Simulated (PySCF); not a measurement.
All of these have the formula C8H8O. Theory: TDDFT PBE0/def2-SVPD, vertical, gas phase, core orbitals frozen in the response (PySCF 2.14.0, density-fitted response routines). Geometries: PBE0-D3(BJ)/def2-SVP; one conformer of each isolated species. Triplets are in the Tamm–Dancoff approximation.

A. `C1=CC=C2OCCC2=C1`
B. `C#CC#C[C@H](C)C(C)=O`
C. `Cc1cccc(C=O)c1`

Lowest singlet levels (six at most, fewer where fewer were computed) with oscillator strengths:

1. 283 nm (f 0.005); 270 nm (f 0.000); 259 nm (f 0.000); 256 nm (f 0.003); 215 nm (f 0.003); 210 nm (f 0.002); T1 3.65 eV
2. 332 nm (f 0.000); 268 nm (f 0.030); 238 nm (f 0.205); 212 nm (f 0.000); 199 nm (f 0.337); 189 nm (f 0.305)
3. 255 nm (f 0.060); 218 nm (f 0.044); 212 nm (f 0.000); 196 nm (f 0.009); 188 nm (f 0.369); 185 nm (f 0.003); T1 3.91 eV

Question: Match each spectrum to its molecule.

Answer: 1 = B, 2 = C, 3 = A.
- A: S1 at 4.86 eV, HOMO→LUMO (87%), HOMO-1→LUMO+1 (12%); Löwdin shares by element: HOMO carbon 44% or more, oxygen 22% (atoms not listed hold the other 34%); LUMO carbon 68% or more (atoms not listed hold the other 32%); HOMO -6.17 and LUMO -0.30 eV; point group Cs, 1 of its 6 listed states under f = 0.0005.
- B: S1 at 4.38 eV, HOMO→LUMO (57%), HOMO→LUMO+2 (17%), HOMO-2→LUMO+2 (11%); Löwdin shares by element: HOMO carbon 44% or more, oxygen 23% (atoms not listed hold the other 33%); LUMO carbon 44% or more, oxygen 15% (atoms not listed hold the other 41%); HOMO -7.14 and LUMO -1.06 eV.
- C: S1 at 3.74 eV, HOMO-1→LUMO (95%); Löwdin shares by element: HOMO carbon 65% or more (atoms not listed hold the other 35%); LUMO carbon 46% or more, oxygen 20% (atoms not listed hold the other 35%); HOMO -7.44 and LUMO -1.90 eV.

Run times: 3 timed runs behind this (TDDFT PBE0/def2-SVPD; inputs of 17 atoms) took 2.4 to 4.2 min of wall time each, on one thread (processor not recorded).
